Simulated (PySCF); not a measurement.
Species: C₇H₁₄Ge.
Z-matrix (Å and degrees, PBE0-D3(BJ)/def2-SVP geometry), rows numbered from 1:
```
C 
C   1  1.3367
C   2  1.4889  1  125.66
Ge  3  1.9722  2  110.50  1    99.99
C   4  1.9770  3  115.20  2  -161.20
C   5  1.5527  4   88.02  3    91.36
C   6  1.5190  5  115.78  4   148.47
C   6  1.5529  5  101.61  4    22.23
H   1  1.0952  2  121.55  3     2.55
H   1  1.0926  2  121.37  3  -177.61
H   2  1.0979  1  118.32  3   177.22
H   3  1.1018  2  111.70  1  -139.68
H   3  1.1015  2  111.51  1   -18.66
H   4  1.5450  3  110.16  2    59.75
H   5  1.0994  4  121.82  3   -28.63
H   5  1.1028  4  109.81  3  -156.90
H   6  1.1054  5  107.39  4   -90.40
H   7  1.1017  6  111.36  5  -179.43
H   7  1.1027  6  110.55  5   -59.78
H   7  1.1018  6  111.47  5    59.98
H   8  1.0994  4  120.79  3    26.15
H   8  1.1029  4  110.42  3   154.12
```

Level: PBE0/pcSseg-1 in PySCF, non-relativistic, on one gas-phase PBE0-D3(BJ)/def2-SVP geometry that isn't relaxed in the solvent. The solvent is an IEF-PCM continuum (cavity from Bondi-type radii × 1.2). Specific hydrogen bonds and non-electrostatic terms are outside this model. Spin–orbit coupling is left out although an atom past zinc is present.

Gas phase at PBE0/pcSseg-1: HOMO -6.88 eV, LUMO 0.21 eV, dipole 0.43 D.

Task: What does the continuum do to the energy, the frontier levels and the dipole at PBE0/pcSseg-1 in acetone?

Result: 
| solvent | ε | E(solvent) − E(gas) (kcal/mol) | polarisation term (kcal/mol) | distortion of the solute (kcal/mol) | HOMO (eV) | LUMO (eV) | dipole (D) |
| --- | --- | --- | --- | --- | --- | --- | --- |
| acetone | 20.49 | -1.99 | -2.15 | 0.16 | -6.85 | 0.22 | 0.69 |

The polarisation term is half the interaction of the solute with the surface charges that it induces; the rest is the cost of distorting the solute's density. The sum is the electrostatic part of solvation alone.

Task: Which Mulliken charges (PBE0/pcSseg-1) respond most in acetone (means over atoms taken as equivalent)?

Result: 
| atoms | environment | gas (e) | solvent (e) | change |
| --- | --- | --- | --- | --- |
| C1 | terminal =CH2 carbon | -0.173 | -0.205 | -0.032 |
| C2 | alkene CH carbon | -0.238 | -0.255 | -0.017 |
| C7 | methyl carbon | -0.186 | -0.201 | -0.015 |
| H9 | vinylic hydrogen | +0.110 | +0.123 | +0.013 |
| H11 | vinylic hydrogen | +0.115 | +0.127 | +0.012 |
| C5/C8 | sp3 carbon bound to germanium | -0.383 | -0.395 | -0.012 |

Task: How do the nuclear quadrupole coupling constants eQVzz/h respond in acetone?

Result: 
| nucleus | Q (barn) | gas (MHz) | solvent (MHz) | η gas | η solvent |
| --- | --- | --- | --- | --- | --- |
| 73Ge at Ge4 | -0.196 | 18.53 | 17.91 | 0.78 | 0.74 |

Time and hardware: of two timed runs behind this (PBE0/pcSseg-1 NMR shielding; inputs of 22 atoms), the shorter took 95 s of wall time and the longer 1.9 min, on one thread of Arm Neoverse N1. The hosts were shared with other jobs.
